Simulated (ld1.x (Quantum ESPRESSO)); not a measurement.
# tantalum: excitation energies, all-electron against TM semilocal

Ta, norm-conserving Troullier–Martins (semilocal form), made with ld1.x (Quantum ESPRESSO) 7.5 (Wu–Cohen, scalar-relativistic). Core [Kr] 4d10, reference 4f14 5s2 5p6 5d3.5 6s1.5 6p0. Waves: 5p (bound): rc 1.75 bohr; 5d (bound): rc 2.00 bohr; 4f (bound): rc 0.95 bohr; 5s (bound): rc 1.45 bohr. Local part: the s channel. Core correction: a·sin(br)/r model core inside 0.75 bohr.

Occupied shells without a wave of their own: 6s. They enter only through the test configuration that unscreens the potential, and ld1.x also counts them in the model core charge.

Energies are relative to the spin-unpolarised reference configuration 4f14 5s2 5p6 5d3.5 6s1.5 6p0; without spin polarisation the order of configurations can differ from experiment.

ld1.x takes every shell without a wave as core, so the model core holds the 6s electrons as well and exchange and correlation see them twice. This cancels in the reference configuration, but the file is broken for other ones, and its errors say nothing about a proper core correction.

| valence configuration | charge | ΔE all-electron (eV) | error AE − PS (meV) |
| --- | --- | --- | --- |
| 4f14 5s2 5p6 5d3 6s2 6p0 | 0 | -0.995 | +188 |
| 4f14 5s2 5p6 5d3 6s1 6p0 | +1 | 7.526 | -330 |
| 4f14 5s2 5p6 5d3 6s0 6p0 | +2 | 22.490 | -1395 |
| 4f14 5s1 5p6 5d3 6s2 6p0 | +1 | 78.239 | +269 |
| 4f13 5s2 5p6 5d3 6s2 6p0 | +1 | 32.786 | +415 |
| 4f14 5s2 5p6 5d1 6s0 6p0 | +4 | 81.143 | -2819 |
| 4f14 5s2 5p6 5d2 6s2 6p1 | 0 | 2.055 | +307 |

Levels in the configuration 4f14 5s2 5p6 5d1 6s0 6p0:

```csv
level,all-electron (eV),pseudo (eV)
4f,-67.027,-67.588
5s,-114.982,-115.595
5p,-80.696,-81.319
5d,-41.152,-41.876
```

A Bessel basis up to 400 Ry misses an occupied level by 0.05 Ry, so cutoffs and ghosts were not judged. The potential misses its own reference levels by up to 0.4 eV.

Run time: the calculation behind this took 2.3 s of wall time on one thread (processor not recorded).
